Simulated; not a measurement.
All-electron atom: Ho+ in [Xe] 4f11 6s1 (the NIST ground configuration). All-electron calculation, scalar-relativistic Kohn-Sham, exchange-only B88, spin-unpolarised, spherical densities, point nucleus. Program: a radial shooting solver on a logarithmic mesh with Libxc functionals.

Local quantities along the radius. ELF = 1/(1 + alpha^2) is the electron localisation function; alpha = (tau - tau_W)/tau_unif compares the Pauli kinetic energy density with that of the uniform gas; -r V(r) is the screened charge that the Kohn-Sham potential presents (atomic units). tau is taken from the large components.

r (bohr)    ELF    alpha  -r V(r)
0.001387  0.999  0.02485    66.50
0.001615  0.999  0.02576    66.41
0.00188   0.999  0.02696    66.31
0.002206  0.999  0.02862    66.17
0.002568  0.999  0.03070    66.03
0.00299   0.999  0.03338    65.86
0.003481  0.999  0.03689    65.67
0.004052  0.998  0.04151    65.44
0.004755  0.998  0.04805    65.17
0.005535  0.997  0.05653    64.86
0.006444  0.995  0.06826    64.51
0.007502  0.993  0.08488    64.11
0.008804  0.988   0.1106    63.63
0.01025   0.979   0.1475    63.10
0.01193   0.960   0.2042    62.51
0.01389   0.921   0.2932    61.83
0.01617   0.842   0.4333    61.07
0.01898   0.696   0.6604    60.16
0.02209   0.522   0.9569    59.19
0.02572   0.384    1.267    58.10
0.02994   0.328    1.431    56.89
0.03513   0.365    1.318    55.48
0.0409    0.480    1.041    54.02
0.04762   0.620   0.7831    52.41
0.05543   0.717   0.6286    50.65
0.06453   0.743   0.5879    48.73
0.07573   0.684   0.6797    46.54
0.08816   0.539   0.9257    44.30
0.1026    0.384    1.267    41.91
0.1195    0.344    1.380    39.41
0.1402    0.460    1.083    36.70
0.1632    0.633   0.7622    34.03
0.19      0.730   0.6079    31.30
0.2212    0.710   0.6389    28.53
0.2575    0.527   0.9482    25.75
0.3022    0.273    1.631    22.82
0.3518    0.265    1.665    20.09
0.4096    0.489    1.022    17.50
0.4768    0.681   0.6848    14.97
0.5596    0.712   0.6363    12.45
0.6514    0.625   0.7750    10.32
0.7584    0.462    1.079    8.488
0.8829    0.340    1.394    6.949
1.028     0.349    1.367    5.686
1.206     0.468    1.066    4.618
1.404     0.566   0.8752    3.796
1.635     0.566   0.8762    3.137
1.903     0.451    1.104    2.626
2.233     0.249    1.738    2.224
2.6       0.112    2.815    1.949
3.027     0.074    3.534    1.759
3.523     0.111    2.833    1.634
4.102     0.256    1.704    1.540
4.814     0.500   0.9996    1.450
5.604     0.649   0.7351    1.375
6.524     0.662   0.7143    1.312
7.595     0.537   0.9287    1.258
8.912     0.266    1.660    1.207
10.38     0.063    3.850    1.165

On this mesh the ELF has minima near r = 0.030, 0.12, 0.35, 0.88, 3.0 bohr, which separate the shells, and maxima near 0.065 (0.74), 0.19 (0.73), 0.56 (0.71), 1.4 (0.57), 6.5 (0.66).

Self-consistent cycle (total energy in hartree, residual of the potential): 1: -12606.09651, 8e+00; 2: -12612.46266, 3e+00; 3: -12613.34641, 9e-01; 4: -12612.97667, 2e+00; 5: -12613.38969, 5e-01; 6: -12613.42488, 3e-01; 7: -12613.44072, 2e-01; 8: -12613.44663, 3e-02; 9: -12613.44685, 5e-03; 10: -12613.44686, 2e-04; 11: -12613.44685, 3e-05; 12: -12613.44685, 2e-05; 13: -12613.44685, 4e-06; 14: -12613.44685, 1e-07; 15: -12613.44685, 9e-09.

Timing: the calculation behind this took 0.22 s of wall time on one thread of Arm Neoverse N1. The host was shared with other jobs.
